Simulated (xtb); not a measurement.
xtb input:

```bash
xtb mol.xyz --gfn 1 --sp --chrg 0 --uhf 0
```
mol.xyz:
```
3

C      0.06567943    -0.05106793     0.99398567
Br     0.83648219     1.31722774    -0.07339264
Br    -0.84774152    -1.30847324    -0.09700491
```

Task: Predict the final energy.

Result: -9.74589 Eh (GFN1-xTB).
